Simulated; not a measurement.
`C=C([SiH3])C[SiH3]` + `NBF` → `C=C([SiH3])NBF` + `C[SiH3]`  (substitution at a C–C bond)

Computed with an electronic-structure code on PBE0-D4/def2-TZVP structures; ΔE is electronic, products minus reactants. CBS: MP2 limit from def2 TZ/QZ plus the TZ coupled-cluster correction, frozen cores. This one scheme is used for every species. DFT in def2-TZVPP. B3LYP here is the variant with VWN-RPA as its local correlation; programs differ in this. Each species was taken in one conformer, which may not be the lowest.

| level | ΔE (kcal/mol) | difference from CCSD(T)/CBS |
| --- | --- | --- |
| r2SCAN-D4 | 0.0 | -2.1 |
| B3LYP-D4 | 1.0 | -1.1 |
| ωB97X-V | 1.0 | -1.1 |
| ωB97M-V | 1.2 | -0.9 |
| PBE | -0.5 | -2.6 |
| r2SCAN | -0.2 | -2.3 |
| PBE0 | 0.1 | -2.0 |
| HF/def2-TZVPP | 0.9 | -1.2 |
| MP2/def2-TZVPP | 2.5 | 0.4 |
| SCS-MP2/def2-TZVPP | 2.1 | 0.0 |
| CCSD/def2-TZVPP | 1.8 | -0.3 |
| MP2/def2-QZVPP | 2.7 | 0.6 |
| SCS-MP2/def2-QZVPP | 2.3 | 0.2 |
| HF/CBS(def2) | 0.9 | -1.2 |
| MP2/CBS(def2) | 2.8 | 0.7 |
| CCSD/CBS(def2) | 2.1 | 0.0 |
| CCSD(T)/CBS | 2.1 | 0 |

Largest T1 diagnostic among the species: 0.013.

The D4 term adds +1.3 kcal/mol with B3LYP and +0.7 kcal/mol with PBE0; it sums over pairs of atoms, weighted by their polarisabilities, and B3LYP, whose exchange is more repulsive, gets the larger term. In def2-TZVPP, CCSD(T) changes the Hartree–Fock value by +0.9 kcal/mol (the triples alone add −0.0 kcal/mol) and MP2 changes it by +1.6 kcal/mol.

CCSD(T)/CBS has its own doubt, a few kJ/mol and more with outer-core shells, so smaller differences from it don't rank the levels.

Wall-clock times of runs on species here (6 to 15 atoms): B97M-V/def2-TZVPP single point (3 runs), 1.1 to 11 s each; r2SCAN-D4/def2-TZVPP single point (4 runs), 0.8 to 6.5 s each; PBE0-D4/def2-TZVP vibrational analysis (3 runs), 11 s to 4.7 min each; CCSD(T)/def2-TZVPP single point (4 runs), 3.1 s to 17 min each. They ran on 2 to 4 threads of Arm Neoverse V2 or Intel Xeon Platinum 8488C (where recorded). Some hosts were shared, and the program was a development build.
